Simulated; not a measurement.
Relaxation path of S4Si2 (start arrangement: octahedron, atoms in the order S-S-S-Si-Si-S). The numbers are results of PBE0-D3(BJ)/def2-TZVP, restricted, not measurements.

```xyz
6

S      0.0000     0.0000     1.5455
S      1.5392     0.0000     0.0000
S      0.0000     1.5392     0.0000
Si    -1.5392     0.0000     0.0000
Si     0.0000    -1.5392     0.0000
S      0.0000     0.0000    -1.5455
```
Charge 0, spin multiplicity 1.

Energy above the end point at the optimiser's evaluations (trial steps that it rejected included):

```
evaluation | kcal/mol
        1 | ############################## 202.85
        2 | ######################## 162.28
        3 | #################### 133.59
        4 | ################# 115.06
        5 | ############### 101.25
        6 | ############# 89.20
        7 | ######### 59.59
        8 | ##### 32.20
        9 | # 6.98
       10 |  0.47
       11 |  0.07
       12 |  0.00
       13 |  0.00
       14 |  0.00
```

Distances along the way (Å):

```tsv
evaluation	S1–S2	S1–S3	S2–S6	S3–S6
1	2.18	2.18	2.18	2.18
3	2.52	2.52	2.52	2.52
6	2.94	2.94	2.94	2.94
8	3.20	3.20	3.23	3.22
11	3.49	3.50	3.49	3.50
14	3.50	3.50	3.50	3.50
```

Outcome: the atoms rearrange to a network that is three-dimensional, 7 bonds (4 S with 2 neighbours, 2 Si with 3 neighbours), SMILES [S]1=[si]2s[si](s2)=[S]1; very flat minimum (lowest mode 16 cm⁻¹; its symmetry is not resolved) (C2v). The multiplicity was held at 1; other spin states were not compared, and one may lie lower. Another start of this set ends 5.58 kcal/mol lower at this level (S=[Si]1S[Si]2=[S][S]12; C1).
